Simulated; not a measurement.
Input:

Input:
```yaml
crystal:
  periodic: [false, false, false]
  atoms:
    - {symbol: O, position_ang: [0.70378390, 1.19025183, -0.84384805]}
    - {symbol: Si, position_ang: [-0.00501399, -0.00105515, 0.00339394]}
    - {symbol: O, position_ang: [-1.03810136, 0.71227354, 1.03462544]}
    - {symbol: O, position_ang: [-0.68584090, -1.00105201, -1.08116590]}
    - {symbol: O, position_ang: [0.99972650, -0.90585376, 0.90415760]}
    - {symbol: H, position_ang: [0.98718633, 1.97125301, -0.37805765]}
    - {symbol: H, position_ang: [-1.40178087, 0.19153479, 1.74436090]}
    - {symbol: H, position_ang: [-1.15596970, -0.61990413, -1.81654206]}
    - {symbol: H, position_ang: [1.55032754, -1.54688931, 0.46485050]}
basis:
  gaussian:
    orbitals: def2-TZVP
hamiltonian:
  xc: b3lyp
  dispersion: d3bj
relax: {f_tol: 0.002, max_steps: 150}
```

### Question
Predict the final energy.

### Answer
-593.19697 Eh (B3LYP-D3(BJ)/def2-TZVP). The basis has 185 functions. The run takes roughly 60 core-seconds.
